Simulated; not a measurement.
The numbers below are computed, except where a source is named.
At47+, configuration [Kr] 4d2 (the NIST ground configuration). Code: a radial shooting solver on a logarithmic mesh with Libxc functionals. Model: scalar-relativistic Kohn-Sham, exchange-only LDA, spin-polarised, spherical densities, point nucleus; open shells are filled with parallel spins first (spin-orbit coupling, left out, can overturn this in heavy ions).

Unscreened Slater integrals over Kohn-Sham orbitals (eV). They are taken over the spin-up orbitals.

\begin{tabular}{lr}
integral & value \\ \hline
F0(4d,4d) & 71.571 \\
F2(4d,4d) & 36.387 \\
F4(4d,4d) & 24.830 \\
F0(4d,4p) & 71.137 \\
F2(4d,4p) & 36.311 \\
G1(4d,4p) & 44.901 \\
G3(4d,4p) & 28.868 \\
F0(4d,4s) & 72.470 \\
G2(4d,4s) & 36.011 \\
F0(4d,3d) & 91.459 \\
F2(4d,3d) & 27.582 \\
F4(4d,3d) & 13.972 \\
G0(4d,3d) & 8.7052 \\
G2(4d,3d) & 11.228 \\
G4(4d,3d) & 8.8930 \\
F0(4p,4p) & 70.936 \\
F2(4p,4p) & 36.828 \\
F0(4p,4s) & 72.212 \\
G1(4p,4s) & 48.538 \\
F0(4p,3d) & 89.837 \\
F2(4p,3d) & 26.066 \\
G1(4p,3d) & 8.4176 \\
G3(4p,3d) & 8.5491 \\
F0(4s,4s) & 73.624 \\
F0(4s,3d) & 92.184 \\
G2(4s,3d) & 8.8835 \\
F0(3d,3d) & 164.22 \\
F2(3d,3d) & 84.090 \\
F4(3d,3d) & 54.201 \\
\end{tabular}

Derived for the open shells (J is the average intra-shell exchange parameter used in DFT+U). 4d: Racah B = F2/49 - 5 F4/441 = 0.4611 eV, C = 35 F4/441 = 1.971 eV, C/B = 4.27, F4/F2 = 0.682, J = (F2 + F4)/14 = 4.373 eV.

The run behind this took 0.21 s of wall time on one thread (processor not recorded).
